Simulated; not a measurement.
Reaction (cleavage of the Al–Si bond): `[CH3][AlH][SiH2]F` + `BO` → `B[O][AlH][CH3]` + `F[SiH3]`

Computed with an electronic-structure code on PBE0-D4/def2-TZVP structures; ΔE is electronic, products minus reactants. CCSD(T)/CBS adds triple-zeta CCSD(T) − MP2 to the extrapolated MP2 energy (def2 sets, frozen cores). This one scheme is used for every species. Functionals use def2-TZVPP. B3LYP here is the variant with VWN-RPA as its local correlation; programs differ in this. HSE06 is defined as in plane-wave codes. One conformer a species, not always the lowest.

`[CH3][AlH][SiH2]F`:

Cartesian coordinates in Å:
```
C 1.647 -0.934 0.357
Al -0.287 -0.858 0.119
Si -1.408 1.286 -0.388
F -0.334 2.492 -0.467
H 1.967 -0.239 1.140
H 2.157 -0.612 -0.559
H 2.011 -1.931 0.614
H -1.204 -2.154 0.236
H -2.133 1.273 -1.694
H -2.416 1.677 0.641
```

`BO`:

Z-matrix (Å, degrees):
```
B
O 1 1.348
H 1 1.196 2 116.8
H 1 1.202 2 120.7 3 -180.0
H 2 0.961 1 113.5 3 180.0
```

`B[O][AlH][CH3]`:

```xyz
10

B    -1.180    0.369    2.079
O    -0.249    0.241    1.136
Al    0.934    0.079   -0.060
C     0.391   -0.397   -1.860
H    -1.699    1.441    2.263
H    -1.498   -0.588    2.738
H     2.420    0.337    0.408
H    -0.688   -0.546   -1.944
H     0.887   -1.317   -2.187
H     0.682    0.381   -2.573
```

`F[SiH3]`:

Z-matrix (Å, degrees):
```
Si
F 1 1.600
H 1 1.482 2 108.3
H 1 1.482 2 108.3 3 -120.0
H 1 1.482 2 108.3 3 120.0
```

```json
{"level": "BLYP-D4", "ΔE (kcal/mol)": "-35.9", "difference from CCSD(T)/CBS": "0.6"}
{"level": "PBE0-D4", "ΔE (kcal/mol)": "-32.2", "difference from CCSD(T)/CBS": "4.3"}
{"level": "B3LYP-D4", "ΔE (kcal/mol)": "-36.8", "difference from CCSD(T)/CBS": "-0.3"}
{"level": "r2SCANh-D4", "ΔE (kcal/mol)": "-36.2", "difference from CCSD(T)/CBS": "0.3"}
{"level": "PBE-QIDH", "ΔE (kcal/mol)": "-35.6", "difference from CCSD(T)/CBS": "0.9"}
{"level": "BLYP", "ΔE (kcal/mol)": "-36.1", "difference from CCSD(T)/CBS": "0.4"}
{"level": "B3LYP", "ΔE (kcal/mol)": "-37.1", "difference from CCSD(T)/CBS": "-0.6"}
{"level": "r2SCAN0", "ΔE (kcal/mol)": "-36.5", "difference from CCSD(T)/CBS": "0.0"}
{"level": "HSE06", "ΔE (kcal/mol)": "-32.3", "difference from CCSD(T)/CBS": "4.2"}
{"level": "CAM-B3LYP", "ΔE (kcal/mol)": "-38.5", "difference from CCSD(T)/CBS": "-2.0"}
{"level": "HF/def2-SVP", "ΔE (kcal/mol)": "-40.7", "difference from CCSD(T)/CBS": "-4.2"}
{"level": "CCSD(T)/def2-SVP", "ΔE (kcal/mol)": "-37.2", "difference from CCSD(T)/CBS": "-0.7"}
{"level": "MP2/def2-TZVPP", "ΔE (kcal/mol)": "-39.1", "difference from CCSD(T)/CBS": "-2.6"}
{"level": "CCSD/def2-TZVPP", "ΔE (kcal/mol)": "-37.2", "difference from CCSD(T)/CBS": "-0.7"}
{"level": "MP2/def2-QZVPP", "ΔE (kcal/mol)": "-39.3", "difference from CCSD(T)/CBS": "-2.8"}
{"level": "SCS-MP2/def2-QZVPP", "ΔE (kcal/mol)": "-39.6", "difference from CCSD(T)/CBS": "-3.1"}
{"level": "CCSD(T)/CBS", "ΔE (kcal/mol)": "-36.5", "difference from CCSD(T)/CBS": "0"}
```

Largest T1 diagnostic among the species: 0.014.

From PBE to PBE0 (25 % exact exchange), in def2-TZVPP and without D4, ΔE moves by −1.6 kcal/mol. In def2-TZVPP, CCSD(T) changes the Hartree–Fock value by +4.8 kcal/mol (the triples alone add +0.6 kcal/mol) and MP2 changes it by +2.2 kcal/mol.

CCSD(T)/CBS has its own doubt, a few kJ/mol and more with outer-core shells, so smaller differences from it don't rank the levels.

Wall times of runs on species here (5 to 10 atoms): BLYP-D4/def2-TZVPP single point (4 runs), 0.55 to 2.6 s each; PBE0-D4/def2-TZVPP single point (4 runs), 0.55 to 3.9 s each; r2SCANh-D4/def2-TZVPP single point (4 runs), 1.3 to 7 s each; PBE0-D4/def2-TZVP relaxation (4 runs), 2.8 s to 1.7 min each; CCSD(T)/def2-QZVPP single point (2 runs), 13 to 37 s each; PBE0-D4/def2-TZVP vibrational analysis (4 runs), 7.5 s to 2.4 min each. They ran on 2 threads of Arm Neoverse V1 or Arm Neoverse V2 (where recorded). Some hosts were shared with other jobs. The program was a development build.
